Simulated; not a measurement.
Reactions of `C=CCS[SiH3]`.

Program: an electronic-structure code. Geometries: PBE0-D4/def2-TZVP. ΔE: electronic, gas phase. CCSD(T)/CBS adds triple-zeta CCSD(T) − MP2 to the extrapolated MP2 energy (def2 sets, frozen cores). This one scheme is used for every species. Triplets are unrestricted, without spin–orbit coupling. For Se outer-core shells are correlated without core-valence functions, which leaves a few kJ/mol of doubt a bond. Scalar relativity is left out up to krypton. One conformer a species, not always the lowest.

(1) Order these by ΔE at CCSD(T)/CBS, lowest first. (Best estimate.)
A. `C=CCS[SiH3]` + `C=CC(=C)N` → `C=C(N)[SiH3]` + `C=CCSC=C`
B. `C=CCS[SiH3]` + `CC(O)O` → `CC(O)O[SiH3]` + `C=CCS`
C. `C=CCS[SiH3]` + `OC(O)=[Se]` → `OC(=[Se])O[SiH3]` + `C=CCS`
D. `C=CCS[SiH3]` + `C#CCO` → `C#CCOC=C` + `CS[SiH3]`
E. `C=CCS[SiH3]` → `C=CS[SiH3]` + `[CH2]` (triplet)
F. `C=CCS[SiH3]` + `N[SiH3]` → `C=CN[SiH3]` + `CS[SiH3]`
G. `C=CCS[SiH3]` → `C=CSC[SiH3]`
H. `C=CCS[SiH3]` + `N[SiH2]O[SiH3]` → `[SiH3]N[SiH2]O[SiH3]` + `C=CCS`

Largest T1 diagnostic: 0.016, for `OC(=[Se])O[SiH3]`.

Results:

(1) C (-0.24 eV), B (-0.15 eV), H (+0.06 eV), F (+0.17 eV), D (+0.27 eV), G (+0.71 eV), A (+0.91 eV), E (+4.56 eV).

Wall-clock times of runs on species here: PBE0-D4/def2-TZVP vibrational analysis (14 runs), 1.9 s to 3.6 min each. They ran on 2 to 4 threads of various AMD EPYC and Arm Neoverse processors (where recorded), plus one NVIDIA H100 GPU for one of the runs. Some shared hosts and GPUs; development build.
